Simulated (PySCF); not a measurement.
HF2 (SMILES F.[F-]), charge -1, singlet, at a GFN2-xTB geometry (in this run its highest filled SCF level lies above zero, so its values depend strongly on the basis, on diffuse functions most of all). Base run: TPSS/def2-SVP (PySCF).

Here is a job for PySCF.
```python
from pyscf import gto, scf, dft

mol = gto.Mole()
mol.atom = '''
    F    -0.000000   -0.000000   -1.140698
    H     0.000000    0.000000    0.000000
    F     0.000000    0.000000    1.140698
'''
mol.basis = 'def2-svp'
mol.charge = -1
mol.spin = 0
mol.verbose = 4
mol.build()

mf = dft.RKS(mol)
mf.xc = 'tpss'
mf.kernel()
mf.analyze()
```

Variants of this job, named by their change:

```
change                                     ΔE vs base (µEh)  grid points  electrons on the grid
-----------------------------------------  ----------------  -----------  ---------------------
base                                                    0.0        38336               20.00000
grids.radi_method = delley                             -0.1        41792               20.00000
grids.atom_grid = (30, 110)                            -886         7392               20.00001
grids.atom_grid = (50, 194)                            -2.7        19888               20.00001
grids.radi_method = mura_knowles                        0.0        37256               20.00000
grids.atom_grid = (150, 974)                           -1.6       243184               20.00000
grids.atom_grid = (75, 302)                             0.1        43368               20.00000
grids.level = 4                                        -1.8        73384               20.00000
grids.level = 1                                       -18.5        13072               19.99994
grids.level = 5                                        -1.6       111296               20.00000
grids.prune = dft.gen_grid.treutler_prune              -0.1        33080               20.00000
```
